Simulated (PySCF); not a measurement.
Fill in the blanks.

Compound: C7H10O.
InChI=1S/C7H10O/c1-4-5-6(2)7(3)8/h4H,1-2,5H2,3H3

Conformer (atom-mapped SMILES and torsion angles): `[CH2:1]=[CH:2][CH2:3][C:4](=[CH2:5])[C:6]([CH3:7])=[O:8]`: C1–C2–C3–C4 -128°, C2–C3–C4–C5 -105°, C3–C4–C6–C7 11°.

```json
{"property": "point group", "level": "PBE0-D3(BJ)/def2-SVP", "value": "C1"}
{"property": "rotational constants A, B, C", "level": "PBE0-D3(BJ)/def2-SVP", "value": "3.004, 1.493, 1.112 GHz"}
{"property": "dipole moment", "level": "wB97X-D/def2-SVPD", "value": "?"}
{"property": "HOMO energy", "level": "wB97X-D/def2-SVPD", "value": "?"}
{"property": "LUMO energy", "level": "wB97X-D/def2-SVPD", "value": "0.12 eV"}
{"property": "lowest singlet excitation", "level": "TDDFT wB97X-D/def2-SVPD", "value": "?"}
{"property": "strongest line among the 6 lowest singlet transitions", "level": "TDDFT wB97X-D/def2-SVPD", "value": "?"}
{"property": "static isotropic polarisability", "level": "wB97X-D/def2-SVPD", "value": "88.0 au"}
{"property": "electronic spatial extent ⟨r²⟩ about the centre of nuclear charge", "level": "wB97X-D/def2-SVPD", "value": "1104 bohr²"}
```

Electronic properties: PySCF, gas phase, density fitting. The structure is a single PBE0-D3(BJ)/def2-SVP conformer in the gas phase; no vibrational or solvent corrections.

(1) Give the HOMO energy.

(2) The dipole moment?

(3) The lowest singlet excitation?

(4) The strongest line among the 6 lowest singlet transitions?

## Answers

(1) -9.21 eV.

(2) 3.06 D.

(3) 3.85 eV (322 nm, f = 0.000).

(4) S2 at 5.74 eV (216 nm, f = 0.217).

The rotational constants make it an asymmetric top with κ = (2B − A − C)/(A − C) = -0.60, nearer the prolate limit (−1). No computed singlet falls in the visible range (750 to 380 nm, 1.65 to 3.26 eV); S1 lies 0.59 eV above its blue end. A dipole of 3.06 D is allowed in C1, and pure rotational transitions are dipole-allowed. The principal polarisabilities are 67.1, 86.2 and 110.6 au; their mean is the isotropic value. The polarisability is 13.04 Å³ as a volume (1 au = 0.148185 Å³), or 1.47 au for each of the 60 electrons.

Wall-clock times with 18 atoms in the input: PBE0-D3(BJ)/def2-SVP geometry optimisation, 2.5 min; TDDFT wB97X-D/def2-SVPD, 2.9 min. They ran on one thread (processor not recorded). The times give a sense of scale, and aren't a controlled comparison.
